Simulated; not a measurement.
The numbers below are computed, except where a source is named.
The calcium ion Ca3+, configuration [Ne] 3s1 3p5 4s1 (not the ground configuration). Code: a radial shooting solver on a logarithmic mesh with Libxc functionals. Model: scalar-relativistic Kohn-Sham, XLYP, spin-polarised, spherical densities, finite nucleus; open shells are filled with parallel spins first; Fermi nuclear charge, rms radius 3.4776 fm.

Radial electron density D(r) = 4 pi r^2 rho(r):

r (bohr)  D(r) (e/bohr)  spin D(r)
0.007019          2.603     0.0174
0.007978          3.227     0.0215
0.00914           4.032     0.0268
0.01039           4.941     0.0328
0.01181           6.014     0.0398
0.01342           7.265     0.0479
0.01525           8.699     0.0571
0.01733           10.31     0.0673
0.01986           12.21     0.0790
0.02257           14.12     0.0904
0.02565           16.10      0.102
0.02916           18.07      0.112
0.03314           19.91      0.121
0.03766           21.49      0.127
0.0428            22.69      0.129
0.04904           23.40      0.127
0.05574           23.45      0.121
0.06335           22.89      0.113
0.072             21.80      0.106
0.08183           20.36      0.104
0.093             18.87      0.116
0.1066            17.63      0.151
0.1211            17.11      0.210
0.1376            17.47      0.298
0.1564            18.70      0.406
0.1778            20.55      0.518
0.2021            22.54      0.606
0.2315            24.08      0.639
0.2631            24.37      0.584
0.2991            23.16      0.443
0.3399            20.46      0.247
0.3863            16.72     0.0668
0.4391            12.70   -0.00501
0.503             9.011      0.134
0.5717            6.724      0.503
0.6498            5.749       1.06
0.7385            5.790       1.67
0.8394            6.248       2.15
0.954             6.496       2.34
1.084             6.153       2.18
1.242             5.129       1.73
1.412             3.842       1.24
1.605             2.610      0.857
1.824             1.682      0.647
2.073             1.111      0.581
2.356            0.7997      0.568
2.699            0.5955      0.516
3.068            0.4280      0.405
3.486            0.2692      0.264
3.963            0.1417      0.141
4.504           0.06088     0.0607
5.119           0.02085     0.0208
5.864          0.004951    0.00495
6.665         0.0009328   0.000933
7.575         0.0001266   0.000127

D(r) has 3 maxima, at r = 0.0527, 0.253, 0.954 bohr, and minima at 0.123, 0.687 bohr, inside which lie 2.16, 10.44 electrons.

Time and hardware: the calculation behind this took 0.25 s on one thread (processor not recorded).
